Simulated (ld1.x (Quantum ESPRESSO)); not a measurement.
Building the PAW potential for La (LDA (PZ), scalar-relativistic).

La, PAW, made with ld1.x (Quantum ESPRESSO) 7.5 (LDA (PZ), scalar-relativistic). Core [Kr] 4d10, reference 4f0 5s2 5p6 5d1 6s1 6p0 (charge +1). Waves: 5s (bound): rcut 2.05, rcutus 2.40 bohr; 6s (bound): rcut 2.05, rcutus 2.40 bohr; 5p (bound): rcut 2.30, rcutus 3.15 bohr; 6p (bound, empty): rcut 2.30, rcutus 3.15 bohr; 5d (bound): rcut 2.75, rcutus 3.75 bohr; 5d channel at 0.05 Ry: rcut 2.75, rcutus 3.75 bohr; 4f (bound, empty): rcut 1.65, rcutus 1.95 bohr; 4f channel at 3.95 Ry: rcut 1.65, rcutus 1.95 bohr. Local part: all-electron potential smoothed inside 2.15 bohr (lloc = -1). Core correction: Bessel-smoothed model core inside 2.00 bohr. Augmentation charge: PSQ, inside the norm-conserving radii.

All-electron outer shells of the reference configuration (LDA (PZ), scalar-relativistic, ld1.x):

```json
{"shell": "4p", "level (eV)": "-205.54", "outermost node (bohr)": "0.34", "outermost maximum (bohr)": "0.63"}
{"shell": "4d", "level (eV)": "-109.76", "outermost node (bohr)": "0.32", "outermost maximum (bohr)": "0.68"}
{"shell": "5s", "level (eV)": "-44.96", "outermost node (bohr)": "0.77", "outermost maximum (bohr)": "1.41"}
{"shell": "5p", "level (eV)": "-28.34", "outermost node (bohr)": "0.83", "outermost maximum (bohr)": "1.58"}
{"shell": "4f", "level (eV)": "-10.48", "outermost node (bohr)": "–", "outermost maximum (bohr)": "0.75"}
{"shell": "5d", "level (eV)": "-8.69", "outermost node (bohr)": "0.95", "outermost maximum (bohr)": "2.19"}
{"shell": "6s", "level (eV)": "-8.60", "outermost node (bohr)": "1.85", "outermost maximum (bohr)": "3.56"}
{"shell": "6p", "level (eV)": "-5.56", "outermost node (bohr)": "2.17", "outermost maximum (bohr)": "4.40"}
```

Task: Does the generator finish with these settings?

Result: No. ld1.x (Quantum ESPRESSO) 7.5 stopped with "new_paw_hamiltonian: negative rho": the spherical valence density built from the smooth waves and the augmentation charge turned negative at some radius.

Time and hardware: the calculation behind this lasted 0.25 s of wall time on one thread (processor not recorded).
